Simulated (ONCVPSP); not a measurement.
## Building the ONCV potential for Gd (LDA (Perdew-Wang 92), scalar-relativistic).

- Element: gadolinium (Gd)
- Generator: ONCVPSP 4.0.1
- Type: optimised norm-conserving Vanderbilt (ONCV)
- Functional: LDA (Perdew-Wang 92)
- Relativity: scalar-relativistic
- Frozen core: [Kr] 4d10 4f7
- Valence charge: 11
- Reference configuration: 5s2 5p6 5d1 6s2
- Partial waves: 5s+6s: rc 2.60 bohr, ncon 4, nbas 7, qcut 6 1/bohr, 2 projectors; 5p: rc 1.80 bohr, ncon 5, nbas 8, qcut 5.4 1/bohr, 3 projectors, debl 2.6 Ha; 5d: rc 2.10 bohr, ncon 3, nbas 7, qcut 4.7 1/bohr, 2 projectors, debl 3.7 Ha
- Local potential: polynomial inside 1.65 bohr (lpopt 5, dvloc0 6 Ha)
- Core correction: none

All-electron outer shells of the reference configuration (LDA (PZ), scalar-relativistic, ld1.x):

| shell | level (eV) | outermost node (bohr) | outermost maximum (bohr) |
| --- | --- | --- | --- |
| 5s | -49.86 | 0.65 | 1.20 |
| 5p | -27.36 | 0.70 | 1.35 |
| 4f | -8.90 | – | 0.56 |
| 6s | -4.27 | 1.60 | 3.33 |
| 5d | -2.69 | 0.79 | 1.97 |

Calculated quality:

* Cutoffs needed: 29 Ha and 56 Ha (the cutoffs (Ha) at which the residual kinetic energy of the hardest occupied pseudo-wave falls to 1 and 0.1 mHa per electron)
* Ghost test: no bound ghost flagged; no localised positive-energy state flagged
* Configuration tests: 2 of 4 tests not solved or not reliable; not counted: 5s2 5p6 5d0 6s2 6p1 (all-electron energy unsafe for a near-neutral lanthanide with less than one 5d electron, printed error -7.9 meV)

Generation and tests took about 4 s on one core of a shared server CPU.
